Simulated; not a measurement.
All-electron atom: the seaborgium anion Sg- in [Rn] 5f14 6d5 7s2. Calculated with a radial shooting solver on a logarithmic mesh with Libxc functionals: scalar-relativistic Kohn-Sham, PBE, spin-polarised, spherical densities, point nucleus; open shells are filled with parallel spins first (spin-orbit coupling, left out, can overturn this in heavy ions); hard spherical wall at 2 bohr.

Normalised radial functions P(r) = r R(r), r in bohr:

r,6p down,5f up,6d up
0.001781,0.0120,0.0000,0.0001
0.002024,0.0145,0.0000,0.0002
0.002318,0.0178,0.0000,0.0003
0.002635,0.0215,0.0000,0.0004
0.003019,0.0263,0.0000,0.0006
0.003459,0.0321,0.0000,0.0008
0.003931,0.0387,0.0000,0.0012
0.004504,0.0469,0.0000,0.0016
0.005119,0.0560,0.0000,0.0023
0.005864,0.0674,0.0001,0.0032
0.006665,0.0798,0.0001,0.0044
0.007636,0.0949,0.0001,0.0062
0.008749,0.1119,0.0002,0.0087
0.009943,0.1296,0.0004,0.0119
0.01139,0.1498,0.0006,0.0165
0.01295,0.1695,0.0009,0.0224
0.01483,0.1901,0.0014,0.0307
0.01686,0.2079,0.0023,0.0409
0.01932,0.2232,0.0036,0.0551
0.02213,0.2320,0.0057,0.0733
0.02515,0.2316,0.0086,0.0947
0.02882,0.2187,0.0134,0.1224
0.03275,0.1918,0.0200,0.1531
0.03752,0.1454,0.0303,0.1901
0.04264,0.0842,0.0442,0.2275
0.04886,0.0025,0.0650,0.2671
0.05597,-0.0905,0.0938,0.3017
0.06362,-0.1789,0.1300,0.3239
0.07289,-0.2596,0.1797,0.3285
0.08284,-0.3071,0.2379,0.3076
0.09491,-0.3104,0.3113,0.2514
0.1079,-0.2578,0.3886,0.1634
0.1236,-0.1408,0.4734,0.0353
0.1416,0.0254,0.5512,-0.1161
0.1609,0.1981,0.6055,-0.2600
0.1844,0.3546,0.6275,-0.3848
0.2095,0.4318,0.5999,-0.4458
0.2401,0.4017,0.5066,-0.4236
0.2728,0.2571,0.3535,-0.3092
0.3126,0.0050,0.1262,-0.0983
0.3581,-0.2850,-0.1503,0.1677
0.407,-0.5139,-0.4295,0.4150
0.4663,-0.6297,-0.7116,0.6090
0.53,-0.5720,-0.9313,0.6744
0.6072,-0.3323,-1.0890,0.5877
0.6901,0.0157,-1.1553,0.3630
0.7907,0.4330,-1.1431,0.0103
0.9059,0.8080,-1.0633,-0.3969
1.03,1.0557,-0.9468,-0.7636
1.18,1.1662,-0.7975,-1.0628
1.341,1.1134,-0.6411,-1.1892
1.536,0.8886,-0.4550,-1.0788
1.746,0.5231,-0.2517,-0.6882
2,0.0000,0.0000,0.0000

6p down: eigenvalue 47.888 eV, 4 radial nodes at r = 0.0490, 0.139, 0.313, 0.687 bohr, <r> = 1.18 bohr, 90 % of the charge inside 1.58 bohr. 5f up: eigenvalue 57.972 eV, 1 radial node at r = 0.333 bohr, <r> = 0.866 bohr, 90 % of the charge inside 1.32 bohr. 6d up: eigenvalue 103.14 eV, 3 radial nodes at r = 0.128, 0.329, 0.794 bohr, <r> = 1.26 bohr, 90 % of the charge inside 1.65 bohr.

Cost: the calculation behind this took 0.41 s (wall time) on one thread (processor not recorded).
